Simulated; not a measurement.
All-electron atom: the curium ion Cm91+ in [He] 2s2 2p1.

All-electron calculation, Dirac Kohn-Sham, PBE, spin-unpolarised, spherical densities, point nucleus; open shells are shared between the two j in proportion to 2j + 1. Program: a radial shooting solver on a logarithmic mesh with Libxc functionals.

Energy parts (hartree):
| part | energy |
|---|---|
| total | -14529.9439 |
| kinetic | 20365.4499 |
| electron-nucleus | -35170.4463 |
| Hartree | 392.4108 |
| exchange-correlation | -117.3584 |

Orbitals (lengths in bohr, moments of r in powers of bohr; <r^-3> diverges for s and p1/2):
orbital	occ.	eigenvalue (hartree)	<r>	<r^-3>	<r^2>	<1/r>	small-component weight
1s1/2	2	-5197.900	0.01274	-	0.0002292	133.7	1.42e-01
2s1/2	2	-1305.286	0.05114	-	0.003163	35.32	3.56e-02
2p1/2	0.333333	-1289.895	0.04089	-	0.002125	35.08	3.55e-02
2p3/2	0.666667	-1099.738	0.05096	45450	0.003147	24.90	3.00e-02

The highest occupied level is 2p3/2 at -29925 eV. For comparison, the ionisation energy in NIST's Atomic Spectra Database is 35200 eV (theoretical). In exact Kohn-Sham theory the highest level is minus the ionisation energy, but local and semilocal functionals leave it too shallow, through self-interaction and a potential that decays too fast; potentials with the right tail come closer. The density falls to 0.001 e/bohr^3 at r = 0.22 bohr.

Beside tabulated values, note that spin-unpolarised runs miss the spin-polarisation part of the exchange energy of open shells.

The run behind this took 0.02 s (wall time) on one thread (processor not recorded).
